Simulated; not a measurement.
Species: the zirconium ion Zr3+. Configuration: [Kr] 4d1. Method: scalar-relativistic Kohn-Sham, PBEsol, spin-polarised, spherical densities, finite nucleus; open shells are filled with parallel spins first (spin-orbit coupling, left out, can overturn this in heavy ions); Fermi nuclear charge, rms radius 4.2694 fm; computed with a radial shooting solver on a logarithmic mesh with Libxc functionals.

Unscreened Slater integrals over Kohn-Sham orbitals (hartree). They are taken over the spin-up orbitals.

| integral | value |
|---|---|
| F0(4d,4d) | 0.49459 |
| F2(4d,4d) | 0.25194 |
| F4(4d,4d) | 0.16531 |
| F0(4d,4p) | 0.56197 |
| F2(4d,4p) | 0.27414 |
| G1(4d,4p) | 0.33766 |
| G3(4d,4p) | 0.20611 |
| F0(4d,4s) | 0.58112 |
| G2(4d,4s) | 0.23744 |
| F0(4d,3d) | 0.66607 |
| F2(4d,3d) | 0.11304 |
| F4(4d,3d) | 0.047719 |
| G0(4d,3d) | 0.037011 |
| G2(4d,3d) | 0.040700 |
| G4(4d,3d) | 0.030372 |
| F0(4p,4p) | 0.67038 |
| F2(4p,4p) | 0.35381 |
| F0(4p,4s) | 0.70517 |
| G1(4p,4s) | 0.47786 |
| F0(4p,3d) | 0.86811 |
| F2(4p,3d) | 0.19666 |
| G1(4p,3d) | 0.063673 |
| G3(4p,3d) | 0.060932 |
| F0(4s,4s) | 0.74696 |
| F0(4s,3d) | 0.95137 |
| G2(4s,3d) | 0.078802 |
| F0(3d,3d) | 2.0163 |
| F2(3d,3d) | 0.98650 |
| F4(3d,3d) | 0.62525 |

Derived for the open shells (J is the average intra-shell exchange parameter used in DFT+U). 4d: Racah B = F2/49 - 5 F4/441 = 0.003267 hartree, C = 35 F4/441 = 0.01312 hartree, C/B = 4.02, F4/F2 = 0.656, J = (F2 + F4)/14 = 0.02980 hartree.

Timing: the run behind this needed 0.19 s of wall time on one thread (processor not recorded).
